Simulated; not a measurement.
Reactions of C₂H₄F₂OSi, SMILES `OC(=CF)[SiH2]F`.

Program: an electronic-structure code. Geometries: PBE0-D4/def2-TZVP. ΔE: electronic, gas phase. CBS: MP2 limit from def2 TZ/QZ plus the TZ coupled-cluster correction, frozen cores. This one scheme is used for every species. Double bonds are as drawn, so ΔE can hold a change between cis and trans. Elements past krypton have def2 core potentials. For Se, Sn outer-core shells are correlated without core-valence functions, which leaves a few kJ/mol of doubt a bond. Scalar relativity is left out up to krypton. Each species was taken in one conformer, which may not be the lowest.

(1) Order these by ΔE at CCSD(T)/CBS, lowest first. (Estimate.)
A. `O/C(=C\F)[SiH2]F` + H₂O → `OC(O)=CF` + `F[SiH3]`
B. `O/C(=C\F)[SiH2]F` + CH₃OH → `C[SiH2]F` + `OC(O)=CF`
C. `O/C(=C\F)[SiH2]F` + `COCO` → `COC[SiH2]F` + `OC(O)=CF`
D. `O/C(=C\F)[SiH2]F` + `CON` → `CO[SiH2]F` + `N/C(O)=C\F`
E. `O/C(=C\F)[SiH2]F` + silanol → `F[SiH2]O[SiH3]` + `O/C=C\F`
F. `O/C(=C\F)[SiH2]F` + `[SiH3]S` → `F[SiH2]S[SiH3]` + `O/C=C\F`
G. `O/C(=C\F)[SiH2]F` + `N[CH](F)[SnH3]` → `F[SiH2][CH](F)[SnH3]` + `N/C(O)=C\F`
H. `O/C(=C\F)[SiH2]F` + `C=C([SeH])CN` → `C=C([SeH])[SiH2]F` + `NC/C(O)=C\F`

Largest T1 diagnostic: 0.013, for `N[CH](F)[SnH3]`.

Results:

(1) D (-283.9 kJ/mol), E (-127.8 kJ/mol), F (-68.2 kJ/mol), B (-43.2 kJ/mol), H (-7.9 kJ/mol), G (+23.2 kJ/mol), C (+37.1 kJ/mol), A (+68.5 kJ/mol).

Wall times of runs on species here (3 to 12 atoms): PBE0-D4/def2-TZVP relaxation (21 runs), 0.8 s to 2 min each on 2 to 4 threads, plus one NVIDIA H100 GPU for one of the runs; PBE0-D4/def2-TZVP vibrational analysis (13 runs), 0.8 s to 8.5 min each on 2 threads. They ran on various AMD EPYC, Arm Neoverse and Intel Xeon processors (where recorded). Some hosts and some GPUs were shared, and the program was a development build.
